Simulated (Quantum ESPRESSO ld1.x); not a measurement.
Results of a calculation; reference values are marked as such.
How relativity changes the ionisation of neutral californium ([Rn] 5f10 7s2) to Cf+ ([Rn] 5f10 7s1). Spin-unpolarised spherical Kohn-Sham, LDA (Slater exchange, VWN5 correlation), point nucleus, ld1.x of Quantum ESPRESSO 7.5. A level marked "c x" has the speed of light scaled by that factor and shares open shells by 2j + 1; other Dirac levels either fill j = l - 1/2 first or share by 2j + 1.

[
 {"level": "non-rel.", "E(Cf) (hartree)": "-29811.2722", "E(Cf+) (hartree)": "-29811.0640", "IE (eV)": "5.665", "HOMO": "7s", "<r> HOMO (bohr)": "4.613"},
 {"level": "scalar-rel.", "E(Cf) (hartree)": "-32929.778", "E(Cf+) (hartree)": "-32929.526", "IE (eV)": "6.855", "HOMO": "7s", "<r> HOMO (bohr)": "3.885"},
 {"level": "Dirac, 2j+1 shares", "E(Cf) (hartree)": "-33092.97", "E(Cf+) (hartree)": "-33092.72", "IE (eV)": "6.874", "HOMO": "5f7/2", "<r> HOMO (bohr)": "1.237"},
 {"level": "Dirac, low j first", "E(Cf) (hartree)": "-33093.08", "E(Cf+) (hartree)": "-33092.82", "IE (eV)": "6.863", "HOMO": "5f7/2", "<r> HOMO (bohr)": "1.244"},
 {"level": "Dirac, c x 0.85", "E(Cf) (hartree)": "-35257.59", "E(Cf+) (hartree)": "-35257.29", "IE (eV)": "8.135", "HOMO": "5f7/2", "<r> HOMO (bohr)": "1.366"},
 {"level": "Dirac, c x 10", "E(Cf) (hartree)": "-29835.66", "E(Cf+) (hartree)": "-29835.46", "IE (eV)": "5.672", "HOMO": "7s1/2", "<r> HOMO (bohr)": "4.607"},
 {"level": "Dirac, c x 100", "E(Cf) (hartree)": "-29811.52", "E(Cf+) (hartree)": "-29811.31", "IE (eV)": "5.665", "HOMO": "7s1/2", "<r> HOMO (bohr)": "4.613"}
]

NIST Atomic Spectra Database: 6.282 eV (measured). The relativistic part of the total energy of Cf is -3282 hartree (Dirac, low j first), 11 % of the non-relativistic value. Spin polarisation and multiplet splitting of open shells are left out at every level.

Beside tabulated values, note that relativity, absent from the non-relativistic runs, is large for the heavy elements, and spin-unpolarised runs miss the spin-polarisation part of the exchange energy of open shells, and scalar-relativistic runs lack spin-orbit coupling.

Cost: 14 timed runs behind this took 0.77 to 1.1 s of wall time each (median 0.91 s), on one thread (processor not recorded).
